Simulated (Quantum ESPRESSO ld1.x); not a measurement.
Es32+, configuration [Kr] 4d10 4f14 5s2 5p5. Method: scalar-relativistic Kohn-Sham, LDA (Slater exchange, Perdew-Zunger correlation), spin-polarised, spherical densities, point nucleus; open shells are filled with parallel spins first; computed with ld1.x of Quantum ESPRESSO 7.5.

Normalised radial functions P(r) = r R(r), r in bohr:

| r | 5p up | 5d down |
|---|---|---|
| 0.001446 | 0.0153 | 0.0001 |
| 0.001656 | 0.0189 | 0.0002 |
| 0.001883 | 0.0230 | 0.0003 |
| 0.002157 | 0.0284 | 0.0004 |
| 0.002451 | 0.0346 | 0.0005 |
| 0.002786 | 0.0421 | 0.0007 |
| 0.003192 | 0.0517 | 0.0010 |
| 0.003628 | 0.0627 | 0.0015 |
| 0.004156 | 0.0767 | 0.0021 |
| 0.004724 | 0.0925 | 0.0029 |
| 0.005369 | 0.1111 | 0.0040 |
| 0.006151 | 0.1344 | 0.0057 |
| 0.006991 | 0.1601 | 0.0079 |
| 0.00801 | 0.1916 | 0.0112 |
| 0.009103 | 0.2253 | 0.0155 |
| 0.01035 | 0.2627 | 0.0213 |
| 0.01185 | 0.3062 | 0.0296 |
| 0.01347 | 0.3495 | 0.0403 |
| 0.01544 | 0.3962 | 0.0555 |
| 0.01754 | 0.4382 | 0.0745 |
| 0.0201 | 0.4768 | 0.1009 |
| 0.02284 | 0.5027 | 0.1328 |
| 0.02596 | 0.5129 | 0.1727 |
| 0.02974 | 0.4996 | 0.2250 |
| 0.03381 | 0.4575 | 0.2841 |
| 0.03873 | 0.3752 | 0.3565 |
| 0.04402 | 0.2588 | 0.4316 |
| 0.05003 | 0.1058 | 0.5093 |
| 0.05732 | -0.0890 | 0.5869 |
| 0.06515 | -0.2872 | 0.6448 |
| 0.07464 | -0.4865 | 0.6758 |
| 0.08483 | -0.6314 | 0.6608 |
| 0.09719 | -0.7013 | 0.5821 |
| 0.1105 | -0.6567 | 0.4386 |
| 0.1255 | -0.4884 | 0.2263 |
| 0.1438 | -0.1827 | -0.0611 |
| 0.1635 | 0.1848 | -0.3603 |
| 0.1873 | 0.5823 | -0.6581 |
| 0.2129 | 0.8706 | -0.8618 |
| 0.2419 | 0.9884 | -0.9356 |
| 0.2772 | 0.8631 | -0.8282 |
| 0.315 | 0.5044 | -0.5423 |
| 0.3609 | -0.0666 | -0.0763 |
| 0.4102 | -0.6663 | 0.4422 |
| 0.4662 | -1.1902 | 0.9407 |
| 0.5341 | -1.5350 | 1.3381 |
| 0.6071 | -1.5987 | 1.5109 |
| 0.6955 | -1.4101 | 1.4566 |
| 0.7905 | -1.0802 | 1.2224 |
| 0.9056 | -0.6934 | 0.8741 |
| 1.029 | -0.3894 | 0.5499 |
| 1.17 | -0.1848 | 0.2961 |
| 1.34 | -0.0682 | 0.1272 |
| 1.523 | -0.0216 | 0.0472 |
| 1.745 | -0.0049 | 0.0130 |
| 1.984 | -0.0009 | 0.0030 |

5p up: eigenvalue -1107.6 eV, 3 radial nodes at r = 0.0540, 0.154, 0.356 bohr, <r> = 0.594 bohr, 90 % of the charge inside 0.830 bohr. 5d down (empty): eigenvalue -941.14 eV, 2 radial nodes at r = 0.140, 0.368 bohr, <r> = 0.638 bohr, 90 % of the charge inside 0.901 bohr.

The run behind this took 0.98 s (wall time) on one thread (processor not recorded).
